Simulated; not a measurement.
All-electron atom: the americium ion Am36+ in [Kr] 4d10 4f13. Method: Dirac Kohn-Sham, BLYP, spin-unpolarised, spherical densities, finite nucleus; open shells are shared between the two j in proportion to 2j + 1; Fermi nuclear charge, rms radius 5.9048 fm; computed with a radial shooting solver on a logarithmic mesh with Libxc functionals.

X-ray form factor f0, the Fourier transform of the density (f0(0) = 59):

| sin(theta)/lambda (1/angstrom) | f0 (electrons) |
|---|---|
| 0.05 | 58.925 |
| 0.1 | 58.702 |
| 0.15 | 58.332 |
| 0.2 | 57.820 |
| 0.25 | 57.172 |
| 0.3 | 56.394 |
| 0.4 | 54.483 |
| 0.5 | 52.165 |
| 0.6 | 49.530 |
| 0.8 | 43.692 |
| 1 | 37.700 |
| 1.25 | 30.857 |
| 1.5 | 25.314 |
| 2 | 18.327 |

Cost: the run behind this took 0.16 s on one thread (processor not recorded).
